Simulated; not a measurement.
`CB(C)O` + `OBS` → `CSBO` + `CBO`  (substitution at a C–B bond)

Gas-phase electronic energies from the program, PBE0-D4/def2-TZVP geometries. CCSD(T)/CBS adds triple-zeta CCSD(T) − MP2 to the extrapolated MP2 energy (def2 sets, frozen cores). DFT in def2-TZVPP. Each species was taken in one conformer, which may not be the lowest.

`CB(C)O`:

Z-matrix (Å, degrees):
```
C
B 1 1.569
H 1 1.091 2 112.9
H 1 1.097 2 109.3 3 119.9
H 1 1.094 2 111.9 3 -123.4
C 2 1.576 1 122.0 3 167.9
O 2 1.364 1 116.9 3 -11.9
H 6 1.094 2 111.5 1 45.5
H 6 1.094 2 114.6 1 168.7
H 6 1.097 2 109.2 1 -70.9
H 7 0.961 2 112.9 1 -178.5
```

`OBS`:

```xyz
6

O    -0.412   -1.017    1.014
B     0.163    0.019    0.365
S    -0.238    0.390   -1.364
H    -1.038   -1.530    0.496
H     0.949    0.689    0.963
H     0.576    1.449   -1.473
```

`CSBO`:

```xyz
9

C    -0.108    1.365   -0.903
S     1.142    0.256   -0.210
B     0.140   -0.966    0.636
O     0.778   -1.973    1.282
H    -1.106    1.021   -0.636
H     0.046    2.370   -0.511
H    -0.010    1.386   -1.988
H    -1.058   -0.875    0.619
H     0.176   -2.584    1.710
```

`CBO`:

Cartesian coordinates in Å:
```
C 0.838 0.557 0.008
B -0.464 -0.274 0.215
O -1.070 -0.842 -0.858
H 1.158 0.608 -1.034
H 1.654 0.137 0.607
H 0.698 1.577 0.383
H -0.953 -0.430 1.307
H -1.862 -1.333 -0.627
```

```tsv
level	ΔE (kcal/mol)
ωB97X-V	13.8
HF/def2-TZVPP	13.8
```

Q: What does CCSD(T)/CBS give? (An estimate is asked.)

A: the program gave: +14.1 kcal/mol. The listed levels differ from it by -0.3, -0.3 kcal/mol.

Largest T1 diagnostic among the species: 0.013.

From BLYP to BHLYP (50 % exact exchange), in def2-TZVPP and without D4, ΔE moves by +0.9 kcal/mol. At CCSD(T), def2-SVP lies +1.4 kcal/mol from the extrapolated value and def2-TZVPP +0.4 kcal/mol. Leaving LDA and LC-ωPBE aside and taking each functional with its dispersion term where it has one, the values, not all of them listed here, spread over 2.0 kcal/mol, from BLYP-D4 to B97M-V. LDA lies +1.4 kcal/mol from PBE without D4.

CCSD(T)/CBS has its own doubt, a few kJ/mol and more with outer-core shells, so smaller differences from it don't rank the levels.

Wall-clock times of runs on species here (6 to 11 atoms): BLYP-D4/def2-TZVPP single point (4 runs), 0.75 to 3.4 s each; CCSD(T)/def2-SVP single point (4 runs), 0.5 to 4.9 s each; LC-wPBE/def2-TZVPP single point, 2.3 s; B97M-V/def2-TZVPP single point (4 runs), 2.1 to 10 s each; PBE0-D4/def2-TZVP relaxation (4 runs), 6 to 72 s each; PBE0-D4/def2-TZVP vibrational analysis (4 runs), 20 s to 3.3 min each. They ran on 2 threads of Arm Neoverse V2 (where recorded). Some hosts were shared with other jobs. The program was a development build.
